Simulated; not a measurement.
Problem. Charge is removed step by step from the 5s1/2 level of W3+, starting from [Xe] 4f14 5d3. Method: Dirac Kohn-Sham, PBEsol, spin-unpolarised, spherical densities, point nucleus; open shells fill j = l - 1/2 first; computed with a radial shooting solver on a logarithmic mesh with Libxc functionals. At the starting occupation the eigenvalue is -107.42 eV. Estimate the energy to remove one whole electron from this level, the eigenvalue at the end, and how far E(n) bends from a straight line.

Solution. Delta-SCF 116.07 eV; final eigenvalue -124.89 eV; the deviation from the straight line is -2.185 eV at 0.5 electron removed, the largest on the grid computed. Slater's transition state (half an electron removed) gives 116.02 eV. Integrating minus the eigenvalue over the occupation (Janak's theorem) gives 116.07 eV. The mean slope of the eigenvalue, de/dn, is 17.5 eV per electron.

Timing: 9 timed runs behind this needed 0.25 to 0.26 s of wall time each (median 0.25 s), on one thread (processor not recorded).
